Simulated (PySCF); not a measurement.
**MoO2(OtBu)2: computed shieldings and shifts**

MoO2(OtBu)2, C8H18MoO4, point group C1.

Geometry:
```json
{"atom": "Mo1", "x (Å)": "0.439", "y (Å)": "0.011", "z (Å)": "0.730"}
{"atom": "O2", "x (Å)": "-0.039", "y (Å)": "0.047", "z (Å)": "2.341"}
{"atom": "O3", "x (Å)": "2.121", "y (Å)": "-0.006", "z (Å)": "0.729"}
{"atom": "O4", "x (Å)": "-0.192", "y (Å)": "1.499", "z (Å)": "-0.161"}
{"atom": "C5", "x (Å)": "-0.072", "y (Å)": "2.925", "z (Å)": "-0.191"}
{"atom": "C6", "x (Å)": "1.182", "y (Å)": "3.264", "z (Å)": "-0.986"}
{"atom": "C7", "x (Å)": "-1.329", "y (Å)": "3.441", "z (Å)": "-0.878"}
{"atom": "C8", "x (Å)": "0.023", "y (Å)": "3.437", "z (Å)": "1.241"}
{"atom": "H9", "x (Å)": "1.318", "y (Å)": "4.354", "z (Å)": "-1.051"}
{"atom": "H10", "x (Å)": "2.071", "y (Å)": "2.831", "z (Å)": "-0.503"}
{"atom": "H11", "x (Å)": "1.110", "y (Å)": "2.859", "z (Å)": "-2.006"}
{"atom": "H12", "x (Å)": "-1.413", "y (Å)": "3.017", "z (Å)": "-1.889"}
{"atom": "H13", "x (Å)": "-1.302", "y (Å)": "4.538", "z (Å)": "-0.959"}
{"atom": "H14", "x (Å)": "-2.222", "y (Å)": "3.153", "z (Å)": "-0.305"}
{"atom": "H15", "x (Å)": "0.929", "y (Å)": "3.052", "z (Å)": "1.734"}
{"atom": "H16", "x (Å)": "-0.851", "y (Å)": "3.116", "z (Å)": "1.826"}
{"atom": "H17", "x (Å)": "0.068", "y (Å)": "4.536", "z (Å)": "1.254"}
{"atom": "O18", "x (Å)": "-0.224", "y (Å)": "-1.501", "z (Å)": "-0.095"}
{"atom": "C19", "x (Å)": "-0.152", "y (Å)": "-2.929", "z (Å)": "-0.066"}
{"atom": "C20", "x (Å)": "-0.408", "y (Å)": "-3.395", "z (Å)": "1.361"}
{"atom": "C21", "x (Å)": "-1.241", "y (Å)": "-3.421", "z (Å)": "-1.010"}
{"atom": "C22", "x (Å)": "1.233", "y (Å)": "-3.340", "z (Å)": "-0.547"}
{"atom": "H23", "x (Å)": "-0.405", "y (Å)": "-4.494", "z (Å)": "1.414"}
{"atom": "H24", "x (Å)": "0.370", "y (Å)": "-3.018", "z (Å)": "2.042"}
{"atom": "H25", "x (Å)": "-1.383", "y (Å)": "-3.030", "z (Å)": "1.717"}
{"atom": "H26", "x (Å)": "-2.227", "y (Å)": "-3.077", "z (Å)": "-0.667"}
{"atom": "H27", "x (Å)": "-1.248", "y (Å)": "-4.521", "z (Å)": "-1.051"}
{"atom": "H28", "x (Å)": "-1.071", "y (Å)": "-3.033", "z (Å)": "-2.025"}
{"atom": "H29", "x (Å)": "2.010", "y (Å)": "-2.927", "z (Å)": "0.114"}
{"atom": "H30", "x (Å)": "1.412", "y (Å)": "-2.964", "z (Å)": "-1.565"}
{"atom": "H31", "x (Å)": "1.331", "y (Å)": "-4.435", "z (Å)": "-0.556"}
```

GIAO calculations in PySCF 2.14.0 with density-fitted response routines on the PBE0-D3(BJ)/def2-SVP structure: isolated species, scalar relativity only through the core potential, equivalent atoms averaged; basis pcSseg-1 (def2-TZVP on Mo).

Task: Give the isotropic shieldings (ppm) with KT2, PBE0.

Result: 
```
                                                                 atoms                       environment     KT2    PBE0
                                                                 O2/O3               oxygen bonded to Mo  -512.3  -596.1
                                                                O4/O18            oxygen bonded to C, Mo   -14.0     1.1
                                                                C5/C19           carbon bonded to 3 C, O    96.4   100.4
                                                  C6/C7/C8/C20/C21/C22           carbon bonded to C, 3 H   151.7   152.8
H9/H10/H11/H12/H13/H14/H15/H16/H17/H23/H24/H25/H26/H27/H28/H29/H30/H31  hydrogen on a carbon bonded to C   29.73   29.87
                                                    HOMO–LUMO gap (eV)                                 –    4.38    6.71
```

Task: And the chemical shifts, against references computed in the same way?

Result: 
```csv
atoms,"nucleus, reference",KT2,PBE0
O2/O3,"¹⁷O, H2O",843.0,930.7
O4/O18,"¹⁷O, H2O",344.7,333.5
C5/C19,"¹³C, TMS",86.9,84.0
C6/C7/C8/C20/C21/C22,"¹³C, TMS",31.5,31.6
H9/H10/H11/H12/H13/H14/H15/H16/H17/H23/H24/H25/H26/H27/H28/H29/H30/H31,"¹H, TMS",1.45,1.40
```

Task: Which part of the shielding of O2/O3 depends on the functional?

Result: Diamagnetic: KT2 408, PBE0 407 ppm; paramagnetic: KT2 -920, PBE0 -1003 ppm. The diamagnetic part, set mainly by inner electrons, hardly moves; the paramagnetic part goes with low-lying magnetically allowed excitations and carries the spread.

Mo is described by an effective core potential, so it has no shielding of its own here; spin–orbit effects on the atoms bonded to it, which can be large, are absent, and the values of these neighbours are rough. Unscaled 17O shifts of doubly bonded oxygen tend to come out too high, by tens of ppm or more. Experimental scales use liquid or dissolved standards, which lie at an offset from isolated H2O (liquid H2O: subtract about 36 ppm).

Wall time of the runs with 31 atoms in the input: PBE0/pcSseg-1 Mo:def2-TZVP NMR shielding, 97 s; KT2/pcSseg-1 Mo:def2-TZVP NMR shielding, 1.8 min. They ran on 2 threads of AMD EPYC 7R43. The times give a sense of scale, and aren't a controlled comparison. The hosts were shared with other jobs, which can slow a run.
